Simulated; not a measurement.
Reaction (ligand exchange at a Zn–C bond): `NC[CH2][ZnH]` + `OCF` → `FC[O][ZnH]` + `CCN`

Isolated molecules relaxed with PBE0-D4/def2-TZVP; ΔE leaves out vibrations. CBS: MP2 limit from def2 TZ/QZ plus the TZ coupled-cluster correction, frozen cores. Functionals use def2-TZVPP. Scalar relativity is left out up to krypton. One conformer a species, not always the lowest. Close contacts that the SMILES don't draw, and that count in the energies: Zn···N 2.48 Å in `NC[CH2][ZnH]`.

(1) Is it downhill or uphill in electronic energy at CCSD(T)/CBS, and by how much? (An estimate is asked.)

(2) What do these levels give: PBE-D4, r2SCAN-D4, r2SCAN, HF/def2-TZVPP, MP2/def2-TZVPP, CCSD(T)/def2-TZVPP? (Best estimate.)

Largest T1 diagnostic among the species: 0.016.

Results:

(1) The calculation gave: Downhill: ΔE = -0.81 eV.

(2) The program gave: PBE-D4 -0.71, r2SCAN-D4 -0.82, r2SCAN -0.82, HF/def2-TZVPP -1.02, MP2/def2-TZVPP -0.76, CCSD(T)/def2-TZVPP -0.79 eV.

In def2-TZVPP, CCSD(T) changes the Hartree–Fock value by +0.23 eV (the triples alone add +0.03 eV) and MP2 changes it by +0.26 eV. The D4 term adds +0.04 eV with B3LYP and +0.02 eV with PBE0; it sums over pairs of atoms, weighted by their polarisabilities, and B3LYP, whose exchange is more repulsive, gets the larger term.

B3LYP here is the variant with VWN-RPA as its local correlation; programs differ in this.

Wall times of runs on species here (6 to 11 atoms): PBE-D4/def2-TZVPP single point (4 runs), 0.85 to 3.6 s each; PBE0-D4/def2-TZVP vibrational analysis (3 runs), 24 s to 2.6 min each. They ran on 2 to 4 threads of Arm Neoverse V1 or virtual AMD Turin (where recorded). Some hosts were shared with other jobs. The program was a development build.
